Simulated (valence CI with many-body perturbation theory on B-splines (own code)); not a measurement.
## Energy levels of Th⁵⁹⁺

Level of theory: valence CI with perturbative core correlation (CI+MBPT): three valence electrons over a frozen Dirac-Fock core [Ar] 3d10, radial functions for each j: 11 s, 11 p, 9 d, 7 f, 5 g, 2 h, 1 i, with the one-electron correlation potential Σ1, the two-electron term Σ2, the three-electron term Σ3, Breit, model QED; selected CI, second order for the rest (own B-spline code, finite nucleus).

The last digits are not significant, and no measured levels were compared; by estimate large intervals hold to a few tenths of a per cent, small ones and those within an open d or f shell to about a per cent.

Levels 46 to 72 of 72, with energies above the lowest level, (4s^2 4p1/2) J=1/2. "Leading %" is the weight of the configuration and term that name the level; weights of strongly mixed levels are sums over their largest components and can fall short. In the jj column 3d3/2^4 stands for four electrons in 3d with j = 3/2. Lifetimes count E1, E2, E3, M1 and M2 decay at the calculated energies, and are blank where another channel may lead or the interval is too uncertain; long ones can be off by a factor of two.

| No. | Configuration | Term | J | E (eV) | Leading % | Lifetime | Second component | Leading jj |
| --- | --- | --- | --- | --- | --- | --- | --- | --- |
| 46 | 4s4p4d | ²F° | 7/2 | 970.2 | 61 | 793 fs | 30 % 4s4p4d ⁴D° | 4s 4p3/2 4d5/2 (95 %) |
| 47 | 4s4p4d | ²D° | 3/2 | 971.3 | 43 | 784 fs | 41 % 4s4p4d ²P° | 4s 4p3/2 4d5/2 (92 %) |
| 48 | 4s4p4d | ²F° | 7/2 | 981.0 | 65 | 273 fs | 27 % 4s4p4d ⁴D° | 4s 4p3/2 4d5/2 (98 %) |
| 49 | 4s4p4d | ²P° | 1/2 | 986.4 | 84 | 811 fs | 8 % 4s4p4d ⁴D° | 4s 4p3/2 4d5/2 (96 %) |
| 50 | 4s4p4d | ²P° | 3/2 | 991.6 | 74 | 255 fs | 9 % 4s4p4d ⁴P° | 4s 4p3/2 4d5/2 (99 %) |
| 51 | 4s4p4d | ²D° | 5/2 | 995.9 | 61 | 229 fs | 23 % 4s4p4d ²F° | 4s 4p3/2 4d5/2 (96 %) |
| 52 | 4p²4d | ²F | 5/2 | 1042.7 | 50 | 527 fs | 39 % 4p²4d ⁴F | 4p1/2 4p3/2 4d3/2 (96 %) |
| 53 | 4p²4d | ⁴F | 3/2 | 1045.7 | 41 | 379 fs | 25 % 4p²4d ⁴D | 4p1/2 4p3/2 4d3/2 (99 %) |
| 54 | 4p²4d | ⁴D | 1/2 | 1046.1 | 81 | 385 fs | 15 % 4p²4d ²P | 4p1/2 4p3/2 4d3/2 (99 %) |
| 55 | 4p²4d | ²G | 7/2 | 1052.2 | 51 | 390 fs | 25 % 4p²4d ²F | 4p1/2 4p3/2 4d3/2 (95 %) |
| 56 | 4p²4f | ²F° | 5/2 | 1067.3 | 41 | 1.24 ps | 30 % 4p²4f ⁴G° | 4p1/2^2 4f5/2 (99 %) |
| 57 | 4p²4d | ²D | 3/2 | 1067.9 | 41 | 147 fs | 27 % 4p²4d ²P | 4p1/2 4p3/2 4d3/2 (96 %) |
| 58 | 4p²4d | ²D | 5/2 | 1069.9 | 35 | 153 fs | 18 % 4p²4d ⁴F | 4p1/2 4p3/2 4d3/2 (92 %) |
| 59 | 4p²4d | ²P | 1/2 | 1070.4 | 36 | 163 fs | 35 % 4p²4d ⁴P | 4p1/2 4p3/2 4d3/2 (95 %) |
| 60 | 4p²4f | ²F° | 7/2 | 1087.0 | 36 | 1.98 ps | 17 % 4p²4f ⁴F° | 4p1/2^2 4f7/2 (99 %) |
| 61 | 4p²4d | ⁴D | 7/2 | 1102.8 | 48 | 410 fs | 34 % 4p²4d ⁴F | 4p1/2 4p3/2 4d5/2 (99 %) |
| 62 | 4p²4d | ²G | 9/2 | 1107.2 | 62 | 641 fs | 33 % 4p²4d ⁴F | 4p1/2 4p3/2 4d5/2 (95 %) |
| 63 | 4p²4d | ²P | 3/2 | 1111.1 | 50 | 384 fs | 24 % 4p²4d ⁴P | 4p1/2 4p3/2 4d5/2 (97 %) |
| 64 | 4p²4d | ²D | 5/2 | 1112.8 | 38 | 422 fs | 32 % 4p²4d ²F | 4p1/2 4p3/2 4d5/2 (94 %) |
| 65 | 4s4d² | ⁴F | 3/2 | 1122.8 | 76 | 132 fs | 19 % 4s4d² ²D | 4s 4d3/2^2 (94 %) |
| 66 | 4p²4d | ²F | 7/2 | 1125.5 | 60 | 373 fs | 17 % 4p²4d ⁴F | 4p1/2 4p3/2 4d5/2 (91 %) |
| 67 | 4p²4d | ⁴P | 5/2 | 1125.8 | 40 | 285 fs | 30 % 4p²4d ²D | 4p1/2 4p3/2 4d5/2 (94 %) |
| 68 | 4p²4d | ²D | 3/2 | 1130.4 | 60 | 338 fs | 16 % 4p²4d ²P | 4p1/2 4p3/2 4d5/2 (94 %) |
| 69 | 4p²4d | ²P | 1/2 | 1130.8 | 55 | 418 fs | 36 % 4p²4d ²S | 4p1/2 4p3/2 4d5/2 (95 %) |
| 70 | 4s4d² | ⁴F | 5/2 | 1131.1 | 45 | 116 fs | 24 % 4s4d² ²D | 4s 4d3/2^2 (90 %) |
| 71 | 4p³ | ²P° | 3/2 | 1139.2 | 50 | 131 fs | 28 % 4p³ ²D° | 4p3/2^3 (98 %) |
| 72 | 4s4d² | ⁴P | 1/2 | 1139.7 | 56 | 122 fs | 29 % 4s4d² ²S | 4s 4d3/2^2 (93 %) |

The run behind this took 2.5 min of wall time on one thread of Intel Xeon Platinum 8259CL (Skylake/Cascade Lake). The host was shared with other jobs, which can slow a run.
